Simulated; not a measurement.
Reactions of C₂H₆OSi, SMILES `O=CC[SiH3]`.

Program: an electronic-structure code. Geometries: PBE0-D4/def2-TZVP. ΔE: electronic, gas phase. CCSD(T)/CBS is the MP2 limit (def2-TZVPP, def2-QZVPP) plus CCSD(T) − MP2 in def2-TZVPP, frozen cores. This one scheme is used for every species. Each species was taken in one conformer, which may not be the lowest.

Order these by ΔE at CCSD(T)/CBS, lowest first. (An estimate is asked.)
A. `O=CC[SiH3]` + `OC(S)S` → `OC(S)S[SiH3]` + acetaldehyde
B. `O=CC[SiH3]` + `OBO` → `O=CB(O)O` + `C[SiH3]`
C. `O=CC[SiH3]` + `CSBCl` → `CSB[SiH3]` + `O=CCCl`
D. `O=CC[SiH3]` + H–F → `FC[SiH3]` + `C=O`
E. `O=CC[SiH3]` + `C[SiH2][SiH](F)Cl` → `F[SiH](Cl)[SiH2][SiH3]` + `CCC=O`

A (-65.0 kJ/mol), B (-18.2 kJ/mol), E (+30.1 kJ/mol), D (+110.0 kJ/mol), C (+156.1 kJ/mol).

Largest T1 diagnostic: 0.015, for `C=O`.

Wall-clock times of runs on species here: PBE0-D4/def2-TZVP vibrational analysis (12 runs), 1.2 s to 3.2 min each. They ran on 2 to 4 threads of various Arm Neoverse and Intel Xeon processors (where recorded). Some shared hosts; development build.
